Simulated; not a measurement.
The nuclear charge of neutral einsteinium is varied continuously with 99 electrons held in [Rn] 5f11 7s2. Method: scalar-relativistic Kohn-Sham, PBEsol, spin-polarised, spherical densities, finite nucleus; open shells are filled with parallel spins first (spin-orbit coupling, left out, can overturn this in heavy ions); Fermi nuclear charge, rms radius 5.85 fm (estimated from 0.836 A^(1/3) + 0.57 fm); computed with a radial shooting solver on a logarithmic mesh with Libxc functionals. By the Hellmann-Feynman theorem dE/dZ = E(electron-nucleus)/Z, the electronic potential at the nucleus (averaged over a nucleus of fixed radius). The scalar-relativistic energy here is not variational (the density holds large components alone), so the two differ by a part that grows with Z.

\begin{tabular}{lrrrrr}
Z & E (hartree) & E(electron-nucleus)/Z (hartree) & HOMO & e(HOMO) (eV) & <r> HOMO (bohr) \\ \hline
98.8 & -33609.1057 & -873.161 & 5f & -1.482 & 1.206 \\
98.9 & -33697.8286 & -874.749 & 5f & -2.563 & 1.191 \\
99 & -33786.7160 & -876.337 & 5f & -3.689 & 1.178 \\
99.1 & -33875.7681 & -877.927 & 7s & -4.586 & 3.831 \\
99.2 & -33964.9850 & -879.519 & 7s & -5.229 & 3.756 \\
99.3 & -34054.3669 & -881.112 & 7s & -5.891 & 3.687 \\
99.4 & -34143.9141 & -882.707 & 7s & -6.572 & 3.622 \\
99.5 & -34233.6266 & -884.303 & 7s & -7.270 & 3.562 \\
99.6 & -34323.5048 & -885.902 & 7s & -7.985 & 3.504 \\
99.7 & -34413.5488 & -887.502 & 7s & -8.716 & 3.450 \\
99.8 & -34503.7588 & -889.104 & 7s & -9.463 & 3.399 \\
99.9 & -34594.1350 & -890.708 & 7s & -10.226 & 3.351 \\
100 & -34684.6778 & -892.315 & 7s & -11.003 & 3.305 \\
\end{tabular}

The central difference of E at Z = 99 is -889.698 hartree, to compare with the third column; the second derivative is -16.5 hartree.

Timing: 13 timed runs behind this took 0.32 to 0.51 s of wall time each (median 0.33 s), on one thread (processor not recorded).
